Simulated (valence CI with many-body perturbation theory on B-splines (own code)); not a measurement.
E1 transitions of Fr LXXXIII

Method: relativistic CI+MBPT: three valence electrons over a frozen Dirac-Fock core [He], a basis of 11 s, 11 p, 9 d, 7 f, 5 g, 2 h, 1 i functions for each j, with the one-electron correlation potential Σ1 (screened to all orders), the two-electron term Σ2, the three-electron term Σ3, Breit, model QED; selected single and double excitations, second order for the rest (own B-spline code, finite nucleus).

No measured spectrum was set against this ion. As an estimate, large intervals hold to a few tenths of a per cent, small ones and those within an open d or f shell to about a per cent.

Lines 151 to 200 of 295 in falling wavelength, among levels below 168520 × 10³ cm⁻¹, chosen from the strongest by gf and those to the six lowest levels. Wavelengths and rates use the calculated energies. Electric multipoles are in the length gauge, E1 and E2 with the static RPA response of the core. Weak lines are less certain than strong ones. Lines between different terms over intervals too small for the method are left out, as are lines whose strength nearly cancels. The highest levels of a list are the least certain.

Levels are named by their leading jj configuration (3d3/2^4 stands for four electrons in 3d with j = 3/2), which in mixed levels can hold well under half, so a name can repeat and another be missing. Letters in brackets count levels of one name in rising energy.

| λ vac (nm) | Upper | Lower | A (s⁻¹) | log gf | Branch % |
| --- | --- | --- | --- | --- | --- |
| 0.09116 | (2s 2p1/2 3d3/2) J=3/2 [a] | (2s 2p1/2 2p3/2) J=5/2 | 1.24e+13 | -2.21 | 1.3 |
| 0.09092 | (2s 2p1/2 3d3/2) J=5/2 | (2s 2p1/2 2p3/2) J=5/2 | 4.84e+14 | -0.44 | 84.2 |
| 0.09087 | (2s 2p1/2 3d3/2) J=3/2 [a] | (2s 2p1/2 2p3/2) J=3/2 [a] | 2.60e+14 | -0.89 | 26.9 |
| 0.09080 | (2s 2p3/2 3d3/2) J=5/2 [a] | (2s 2p3/2^2) J=5/2 | 2.81e+14 | -0.68 | 8.1 |
| 0.09078 | (2s 2p1/2 3d3/2) J=3/2 [b] | (2s 2p1/2 2p3/2) J=5/2 | 1.17e+14 | -1.24 | 2.7 |
| 0.09075 | (2s 2p3/2 3d3/2) J=3/2 [a] | (2s 2p3/2^2) J=5/2 | 4.91e+14 | -0.62 | 13.0 |
| 0.09067 | (2s^2 3d3/2) J=3/2 | (2s^2 2p3/2) J=3/2 | 5.34e+14 | -0.58 | 14.4 |
| 0.09063 | (2s 2p1/2 3d3/2) J=5/2 | (2s 2p1/2 2p3/2) J=3/2 [a] | 3.21e+13 | -1.63 | 5.6 |
| 0.09050 | (2s 2p1/2 3d3/2) J=3/2 [b] | (2s 2p1/2 2p3/2) J=3/2 [a] | 2.42e+14 | -0.93 | 5.6 |
| 0.09047 | (2s 2p1/2 3d3/2) J=1/2 | (2s 2p1/2 2p3/2) J=3/2 [a] | 6.85e+13 | -1.77 | 1.5 |
| 0.09018 | (2s 2p1/2 3d5/2) J=5/2 [a] | (2s 2p1/2 2p3/2) J=3/2 [b] | 3.19e+14 | -0.63 | 10.2 |
| 0.09014 | (2s 2p3/2 3d5/2) J=5/2 [a] | (2s 2p3/2^2) J=3/2 | 3.93e+14 | -0.54 | 14.2 |
| 0.09004 | (2p1/2 2p3/2 3d5/2) J=3/2 [b] | (2p1/2 2p3/2^2) J=1/2 | 2.95e+15 | 0.16 | 86.8 |
| 0.09004 | (2s 2p3/2 3d5/2) J=3/2 [a] | (2s 2p3/2^2) J=3/2 | 1.15e+15 | -0.25 | 45.3 |
| 0.09003 | (2s 2p3/2 3d5/2) J=3/2 [a] | (2s 2p3/2^2) J=1/2 | 9.71e+14 | -0.33 | 38.2 |
| 0.09000 | (2p1/2 2p3/2 3d5/2) J=1/2 | (2p1/2 2p3/2^2) J=1/2 | 3.14e+15 | -0.12 | 89.5 |
| 0.08991 | (2s 2p3/2 3d5/2) J=1/2 | (2s 2p3/2^2) J=1/2 | 1.97e+15 | -0.32 | 80.0 |
| 0.08988 | (2p1/2^2 3d5/2) J=5/2 | (2p1/2^2 2p3/2) J=3/2 | 3.04e+15 | 0.34 | 98.9 |
| 0.08987 | (2s 2p1/2 3d5/2) J=3/2 | (2s 2p1/2 2p3/2) J=3/2 [b] | 5.11e+14 | -0.61 | 17.2 |
| 0.08987 | (2s 2p1/2 3d5/2) J=5/2 [b] | (2s 2p1/2 2p3/2) J=3/2 [b] | 2.41e+15 | 0.24 | 77.5 |
| 0.08987 | (2s 2p1/2 3d5/2) J=3/2 | (2s 2p1/2 2p3/2) J=1/2 | 2.21e+15 | 0.03 | 74.4 |
| 0.08980 | (2p1/2 2p3/2 3d5/2) J=5/2 [a] | (2p1/2 2p3/2^2) J=5/2 | 1.08e+15 | -0.11 | 38.0 |
| 0.08977 | (2p1/2 2p3/2 3p3/2) J=1/2 [a] | (2s 2p3/2^2) J=1/2 | 9.87e+14 | -0.62 | 58.1 |
| 0.08968 | (2p1/2 2p3/2 3d5/2) J=5/2 [b] | (2p1/2 2p3/2^2) J=5/2 | 1.35e+15 | -0.01 | 29.0 |
| 0.08967 | (2p1/2 2p3/2 3d5/2) J=3/2 [a] | (2p1/2 2p3/2^2) J=3/2 | 2.03e+15 | -0.01 | 85.4 |
| 0.08966 | (2p1/2 2p3/2 3d5/2) J=5/2 [a] | (2p1/2 2p3/2^2) J=3/2 | 1.67e+15 | 0.08 | 59.0 |
| 0.08963 | (2p1/2 2p3/2 3d5/2) J=7/2 [b] | (2p1/2 2p3/2^2) J=5/2 | 4.90e+15 | 0.67 | 98.5 |
| 0.08956 | (2s 2p1/2 3d5/2) J=5/2 [a] | (2s 2p1/2 2p3/2) J=5/2 | 4.01e+13 | -1.54 | 1.3 |
| 0.08955 | (2p1/2 2p3/2 3d5/2) J=3/2 [b] | (2p1/2 2p3/2^2) J=5/2 | 3.54e+14 | -0.77 | 10.4 |
| 0.08954 | (2p1/2 2p3/2 3d5/2) J=5/2 [b] | (2p1/2 2p3/2^2) J=3/2 | 3.20e+15 | 0.36 | 69.2 |
| 0.08952 | (2p1/2 2p3/2 3p3/2) J=5/2 [b] | (2s 2p3/2^2) J=3/2 | 4.46e+14 | -0.49 | 37.1 |
| 0.08936 | (2p1/2^2 3p3/2) J=3/2 | (2s 2p1/2 2p3/2) J=1/2 | 1.40e+14 | -1.17 | 15.9 |
| 0.08934 | (2s 2p3/2 3d5/2) J=3/2 [b] | (2s 2p3/2^2) J=3/2 | 9.42e+14 | -0.35 | 30.1 |
| 0.08934 | (2s 2p3/2 3d5/2) J=5/2 [b] | (2s 2p3/2^2) J=3/2 | 4.03e+15 | 0.46 | 95.6 |
| 0.08934 | (2s 2p1/2 3d5/2) J=7/2 | (2s 2p1/2 2p3/2) J=5/2 | 3.09e+15 | 0.47 | 100.0 |
| 0.08934 | (2s 2p1/2 3p3/2) J=5/2 | (2s^2 2p3/2) J=3/2 | 4.26e+14 | -0.51 | 96.8 |
| 0.08934 | (2s 2p3/2 3d5/2) J=3/2 [b] | (2s 2p3/2^2) J=1/2 | 2.09e+15 | 0.00 | 66.7 |
| 0.08928 | (2s 2p1/2 3d5/2) J=5/2 [a] | (2s 2p1/2 2p3/2) J=3/2 [a] | 2.77e+15 | 0.30 | 88.3 |
| 0.08925 | (2s 2p1/2 3d5/2) J=3/2 | (2s 2p1/2 2p3/2) J=5/2 | 2.49e+13 | -1.92 | 0.8 |
| 0.08925 | (2s 2p1/2 3d5/2) J=5/2 [b] | (2s 2p1/2 2p3/2) J=5/2 | 4.28e+14 | -0.51 | 13.8 |
| 0.08924 | (2s 2p3/2 3d5/2) J=5/2 [a] | (2s 2p3/2^2) J=5/2 | 2.32e+15 | 0.22 | 83.9 |
| 0.08920 | (2s 2p3/2 3d5/2) J=7/2 [a] | (2s 2p3/2^2) J=5/2 | 4.04e+15 | 0.59 | 99.4 |
| 0.08914 | (2s 2p3/2 3d5/2) J=3/2 [a] | (2s 2p3/2^2) J=5/2 | 3.53e+14 | -0.77 | 13.9 |
| 0.08912 | (2s^2 3d5/2) J=5/2 | (2s^2 2p3/2) J=3/2 | 2.73e+15 | 0.29 | 99.8 |
| 0.08898 | (2s 2p1/2 3d5/2) J=3/2 | (2s 2p1/2 2p3/2) J=3/2 [a] | 1.63e+14 | -1.11 | 5.5 |
| 0.08898 | (2s 2p1/2 3d5/2) J=5/2 [b] | (2s 2p1/2 2p3/2) J=3/2 [a] | 2.34e+14 | -0.78 | 7.6 |
| 0.08887 | (2p1/2 2p3/2 3p3/2) J=7/2 | (2s 2p3/2^2) J=5/2 | 3.90e+14 | -0.43 | 34.3 |
| 0.08875 | (2p1/2^2 3p3/2) J=3/2 | (2s 2p1/2 2p3/2) J=5/2 | 2.30e+12 | -2.96 | 0.3 |
| 0.08859 | (2s 2p3/2 3d5/2) J=7/2 [b] | (2s 2p3/2^2) J=5/2 | 7.46e+14 | -0.15 | 84.8 |
| 0.08848 | (2p1/2^2 3p3/2) J=3/2 | (2s 2p1/2 2p3/2) J=3/2 [a] | 1.18e+13 | -2.26 | 1.3 |

How does gf follow from A for the line at 0.09116 nm?

gf = 1.4992 × (2J+1)_upper × A / σ², with σ = 109703062 cm⁻¹ and 2J+1 = 4: gf = 0.00616.

Cost: the calculation behind this took 78 s of wall time on one thread of Intel Xeon 6975P-C (Granite Rapids). The host was shared with other jobs.
